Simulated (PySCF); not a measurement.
Isomers of C4H12O2Si3, mass 176.015 u with the commonest isotopes. Theory: PBE0/pcSseg-1 in PySCF (dipole) on a GFN2-xTB geometry, gas phase. One conformer each, none proved a minimum here; rigid rotors.

Question: Order these by rotational constant C, largest first.
A. `[CH2:1]=[C:2]([O:3][CH:4]=[O:5])[SiH2:6][CH:7]([SiH3:8])[SiH3:9]` with C1–C2–O3–C4 -178°, C2–O3–C4–O5 1°, C1–C2–Si6–C7 -110°, C2–Si6–C7–Si8 156°
B. `[O:1]=[C:2]([OH:3])[C@@H:4]([SiH3:5])[Si@H:6]1[CH2:7][C@@H:8]1[SiH3:9]` with O1–C2–O3–H 1°, O1–C2–C4–Si5 -20°, C2–C4–Si6–C7 -134°
C. `[CH3:1]/[C:2](=[CH:3]/[CH:4]=[O:5])[SiH2:6][O:7][SiH2:8][SiH3:9]` with C2–C3–C4–O5 0°, C1–C2–Si6–O7 1°
D. `[CH3:1][C:2]#[C:3][Si@H:4]([O:5][SiH3:6])[O:7][SiH2:8][CH3:9]` with C3–Si4–O5–Si6 -93°, C3–Si4–O7–Si8 77°, Si4–O7–Si8–C9 45°
E. `[CH3:1]/[C:2](=[CH:3]/[C:4](=[O:5])[OH:6])[SiH:7]([SiH3:8])[SiH3:9]` with C2–C3–C4–O5 1°, C3–C4–O6–H 180°, C1–C2–Si7–Si8 112°
F. `[O:1]=[C:2]1[O:3][CH2:4][CH2:5][SiH2:6][C:7]1([SiH3:8])[SiH3:9]` with O1–C2–O3–C4 175°, C2–O3–C4–C5 -56°, O3–C4–C5–Si6 60°, C4–C5–Si6–C7 -19°
G. `[O:1]=[C:2]([OH:3])[C@@H:4]([SiH3:5])[Si@@H:6]1[CH2:7][C@H:8]1[SiH3:9]` with O1–C2–O3–H 0°, O1–C2–C4–Si5 147°, C2–C4–Si6–C7 -88°
H. `[CH:1]#[C:2][Si@@:3]([SiH3:4])([O:5][CH3:6])[O:7][SiH2:8][CH3:9]` with C2–Si3–O5–C6 -66°, C2–Si3–O7–Si8 65°, Si3–O7–Si8–C9 55°

Answer: F (831.9 MHz), E (762.5 MHz), A (612.1 MHz), H (592.4 MHz), B (503.1 MHz), G (460.0 MHz), D (448.9 MHz), C (417.7 MHz).

Question: Order these by out-of-plane moment Σ m c² = (Ia + Ib − Ic)/2, smallest first.
A. `[O:1]=[C:2]([OH:3])[C@@H:4]([SiH3:5])[Si@@H:6]1[CH2:7][C@H:8]1[SiH3:9]` with O1–C2–O3–H 0°, O1–C2–C4–Si5 147°, C2–C4–Si6–C7 -88°
B. `[CH3:1]/[C:2](=[CH:3]/[C:4](=[O:5])[OH:6])[SiH:7]([SiH3:8])[SiH3:9]` with C2–C3–C4–O5 1°, C3–C4–O6–H 180°, C1–C2–Si7–Si8 112°
C. `[O:1]=[C:2]1[O:3][CH2:4][CH2:5][SiH2:6][C:7]1([SiH3:8])[SiH3:9]` with O1–C2–O3–C4 175°, C2–O3–C4–C5 -56°, O3–C4–C5–Si6 60°, C4–C5–Si6–C7 -19°
D. `[O:1]=[C:2]([OH:3])[C@@H:4]([SiH3:5])[Si@H:6]1[CH2:7][C@@H:8]1[SiH3:9]` with O1–C2–O3–H 1°, O1–C2–C4–Si5 -20°, C2–C4–Si6–C7 -134°
E. `[CH2:1]=[C:2]([O:3][CH:4]=[O:5])[SiH2:6][CH:7]([SiH3:8])[SiH3:9]` with C1–C2–O3–C4 -178°, C2–O3–C4–O5 1°, C1–C2–Si6–C7 -110°, C2–Si6–C7–Si8 156°
F. `[CH3:1]/[C:2](=[CH:3]/[CH:4]=[O:5])[SiH2:6][O:7][SiH2:8][SiH3:9]` with C2–C3–C4–O5 0°, C1–C2–Si6–O7 1°
G. `[CH3:1][C:2]#[C:3][Si@H:4]([O:5][SiH3:6])[O:7][SiH2:8][CH3:9]` with C3–Si4–O5–Si6 -93°, C3–Si4–O7–Si8 77°, Si4–O7–Si8–C9 45°
H. `[CH:1]#[C:2][Si@@:3]([SiH3:4])([O:5][CH3:6])[O:7][SiH2:8][CH3:9]` with C2–Si3–O5–C6 -66°, C2–Si3–O7–Si8 65°, Si3–O7–Si8–C9 55°

Answer: F (46.62 u·Å²), A (80.28 u·Å²), G (98.45 u·Å²), D (103.68 u·Å²), E (162.06 u·Å²), C (179.18 u·Å²), H (186.85 u·Å²), B (268.52 u·Å²).

Question: Order these by rotational constant B, largest first.
A. `[CH3:1]/[C:2](=[CH:3]/[CH:4]=[O:5])[SiH2:6][O:7][SiH2:8][SiH3:9]` with C2–C3–C4–O5 0°, C1–C2–Si6–O7 1°
B. `[O:1]=[C:2]([OH:3])[C@@H:4]([SiH3:5])[Si@@H:6]1[CH2:7][C@H:8]1[SiH3:9]` with O1–C2–O3–H 0°, O1–C2–C4–Si5 147°, C2–C4–Si6–C7 -88°
C. `[CH3:1]/[C:2](=[CH:3]/[C:4](=[O:5])[OH:6])[SiH:7]([SiH3:8])[SiH3:9]` with C2–C3–C4–O5 1°, C3–C4–O6–H 180°, C1–C2–Si7–Si8 112°
D. `[O:1]=[C:2]1[O:3][CH2:4][CH2:5][SiH2:6][C:7]1([SiH3:8])[SiH3:9]` with O1–C2–O3–C4 175°, C2–O3–C4–C5 -56°, O3–C4–C5–Si6 60°, C4–C5–Si6–C7 -19°
E. `[CH2:1]=[C:2]([O:3][CH:4]=[O:5])[SiH2:6][CH:7]([SiH3:8])[SiH3:9]` with C1–C2–O3–C4 -178°, C2–O3–C4–O5 1°, C1–C2–Si6–C7 -110°, C2–Si6–C7–Si8 156°
F. `[CH3:1][C:2]#[C:3][Si@H:4]([O:5][SiH3:6])[O:7][SiH2:8][CH3:9]` with C3–Si4–O5–Si6 -93°, C3–Si4–O7–Si8 77°, Si4–O7–Si8–C9 45°
G. `[O:1]=[C:2]([OH:3])[C@@H:4]([SiH3:5])[Si@H:6]1[CH2:7][C@@H:8]1[SiH3:9]` with O1–C2–O3–H 1°, O1–C2–C4–Si5 -20°, C2–C4–Si6–C7 -134°
H. `[CH:1]#[C:2][Si@@:3]([SiH3:4])([O:5][CH3:6])[O:7][SiH2:8][CH3:9]` with C2–Si3–O5–C6 -66°, C2–Si3–O7–Si8 65°, Si3–O7–Si8–C9 55°

Answer: D (879.3 MHz), C (769.2 MHz), H (648.8 MHz), E (632.4 MHz), F (617.9 MHz), G (590.6 MHz), B (517.7 MHz), A (474.9 MHz).

```csv
SMILES,point group,Ia (u·Å²),Ib (u·Å²),Ic (u·Å²),κ,μa (D),μb (D),μc (D)
C#C[Si@@]([SiH3])(OC)O[SiH2]C,C1,447.95,778.91,853.17,-0.79,0.66,0.23,1.09
O=C(O)[C@@H]([SiH3])[Si@@H]1C[C@H]1[SiH3],C1,283.10,976.20,1098.74,-0.91,0.17,1.19,0.97
C=C(OC=O)[SiH2]C([SiH3])[SiH3],C1,350.61,799.19,825.69,-0.95,1.87,0.69,0.50
O=C1OCC[SiH2]C1([SiH3])[SiH3],C1,391.09,574.76,607.50,-0.79,2.99,2.80,0.67
O=C(O)[C@@H]([SiH3])[Si@H]1C[C@@H]1[SiH3],C1,356.16,855.68,1004.49,-0.81,0.48,0.29,1.58
CC#C[Si@H](O[SiH3])O[SiH2]C,C1,504.79,817.90,1125.80,-0.39,0.73,0.03,1.71
C/C(=C/C(=O)O)[SiH]([SiH3])[SiH3],–,542.83,657.02,662.81,-0.92,2.34,0.91,0.22
C/C(=C/C=O)[SiH2]O[SiH2][SiH3],C1,239.00,1064.28,1210.05,-0.93,1.38,2.74,0.74
```

Run times: 8 timed runs behind this (PBE0/pcSseg-1 NMR shielding; inputs of 21 atoms) took 99 s to 2.1 min of wall time each (median 1.7 min), on one thread of Arm Neoverse N1. The hosts were shared, so the times are rough.
